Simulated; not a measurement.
# Cost against result

The pair of C2H7N (SMILES CNC, atoms 1–10) and AlSi2H7O3 (SMILES [SiH3]O[Al](O)O[SiH3], atoms 11–23), both closed shells, in one local arrangement (a lower one may exist), relaxed at PBE0-D4/def2-TZVP:

C1  (0.307, -1.040, -2.305)
N2  (0.037, 0.152, -1.486)
C3  (0.704, 1.348, -2.021)
H4  (-0.249, -1.885, -1.900)
H5  (1.372, -1.262, -2.247)
H6  (0.022, -0.873, -3.348)
H7  (-0.967, 0.316, -1.484)
H8  (1.781, 1.192, -1.965)
H9  (0.445, 2.210, -1.407)
H10  (0.415, 1.529, -3.060)
Si11  (-0.500, 2.300, 2.251)
O12  (0.183, 1.325, 1.163)
Al13  (0.546, -0.171, 0.412)
O14  (2.200, -0.551, 0.163)
O15  (-0.532, -1.445, 0.794)
Si16  (-1.398, -2.428, 1.732)
H17  (-0.874, 3.594, 1.609)
H18  (0.435, 2.599, 3.372)
H19  (-1.738, 1.704, 2.830)
H20  (2.887, -0.341, 0.790)
H21  (-2.702, -2.742, 1.077)
H22  (-0.687, -3.717, 1.967)
H23  (-1.688, -1.814, 3.059)
(Å)

Interaction energies are counterpoise-corrected; the time is that of the whole pair.

Computed with an electronic-structure code (basis: as named in each row); correlated methods freeze the cores. B3LYP uses VWN-RPA correlation. Extrapolation: Hartree–Fock as exp(−7.88 √X), correlation as X^−2.97.

Times are rough, for one single point on 11 threads of a shared host (AMD EPYC 7R13), with one NVIDIA H100 (or a share of it) where marked.

The estimate by CCSD(T) at an estimated basis limit (MP2 extrapolated from triple and quadruple zeta, plus CCSD(T) − MP2 in triple zeta) is -50.77 kcal/mol.

| method | basis | time (s) | interaction energy (kcal/mol) | method less estimate |
| --- | --- | --- | --- | --- |
| HF | STO-3G | under 1 | -32.43 | 18.34 |
| PBE-D4 | STO-3G | under 1 | -30.08 | 20.70 |
| SPW92 | def2-SVP | under 1 | -53.56 | -2.78 |
| B3LYP-D4 | 6-31G | 1 | -52.56 | -1.78 |
| PBE-D4 | def2-SVP | 1 | -46.82 | 3.95 |
| PBE0-D4 | def2-SVP | 2 | -49.81 | 0.96 |
| PBE-D4 | def2-TZVPPD | 2 (H100) | -48.37 | 2.40 |
| BLYP-D4 | def2-TZVPPD | 2 (H100) | -47.55 | 3.22 |
| revPBE-D4 | def2-TZVPPD | 2 (H100) | -48.46 | 2.31 |
| CCSD(T) | def2-SVP | 2 (H100) | -42.98 | 7.79 |
| r2SCAN-D4 | def2-TZVPPD | 2 (H100) | -51.42 | -0.65 |
| PBE0-D4 | def2-TZVPPD | 2 (H100) | -51.11 | -0.34 |
| HSE06-D4 | def2-TZVPPD | 2 (H100) | -50.84 | -0.07 |
| B3LYP-D4 | def2-TZVPPD | 2 (H100) | -50.06 | 0.72 |
| wB97X-V | def2-TZVPPD | 3 (H100) | -50.52 | 0.26 |
| B97M-V | def2-TZVPPD | 3 (H100) | -50.98 | -0.21 |
| wB97M-V | def2-TZVPPD | 3 (H100) | -50.46 | 0.32 |
| B2PLYP | def2-TZVPPD | 4 (H100) | -45.87 | 4.90 |
| wB97M-V | def2-SVP | 5 | -48.75 | 2.03 |
| MP2 | def2-QZVPPD | 6 (H100) | -49.96 | 0.82 |
| CCSD(T) | def2-TZVPPD | 52 (H100) | -49.07 | 1.71 |

T1 diagnostic: at most 0.014.
